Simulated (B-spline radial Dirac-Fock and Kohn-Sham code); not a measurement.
**Ac³⁺: non-radiative channels of the 4f7/2 vacancy**

System: the Ac³⁺ ion, [Xe] 4f14 5d10 6s2 6p6.

The run's input, task.json:

```json
{"items": [{
  "Z": 89,
  "q": 3,
  "cfg": [[1, 0, 2], [2, 0, 2], [2, 1, 6], [3, 0, 2], [3, 1, 6], [3, 2, 10], [4, 0, 2], [4, 1, 6], [4, 2, 10], [4, 3, 14], [5, 0, 2], [5, 1, 6], [5, 2, 10], [6, 0, 2], [6, 1, 6]],
  "A": 227,
  "rrms": 5.6697,
  "do": ["binding", "quiet", "decay"],
  "holes": ["K", "L1", "L2", "L3", "M1", "M2", "M3", "M4", "M5", "N1", "N2", "N3", "N4", "N5", "N6", "N7"]
}]}
```

Launch: `python xray_run.py task.json out`

The computed values come from a radial finite-basis atomic code: a relativistic independent-particle model: LDA orbitals of the hole state, radiative multipoles to third order, Auger rates from the Coulomb interaction with a continuum orbital, Dirac-Fock energies. Kinetic energies are configuration averages from the vacuum level; the two-hole energies are estimated from single-hole states.

```
transition  kinetic energy (eV)  width (meV)  share (%)
   N7-O2P1                 4.27        0.674        0.6
   N7-O3O5                 5.57         34.5       33.1
   N7-O2P3                32.99         1.10        1.1
   N7-O3P1                46.91         5.39        5.2
   N7-O3P2                67.11         1.97        1.9
   N7-O3P3                75.67         6.82        6.5
   N7-O4O4                90.36         1.60        1.5
   N7-O4O5                96.50         17.6       16.9
   N7-O5O5                103.1         16.9       16.2
   N7-O4P1                138.6        0.538        0.5
   N7-O5P1                144.9         1.64        1.6
   N7-O4P2                159.0        0.581        0.6
   N7-O5P2                165.0         1.73        1.7
   N7-O4P3                167.2         3.76        3.6
   N7-O5P3                173.5         8.32        8.0
   N7-P1P3                213.3        0.349        0.3
```

Channels within a few eV of threshold rest on estimated energies and may be closed in reality. The listed channels hold 99 % of the non-radiative rate. Summed by principal shells, of 0.104 eV in all: NOO 67.8 %, NOP 31.4 %, NPP 0.8 %.
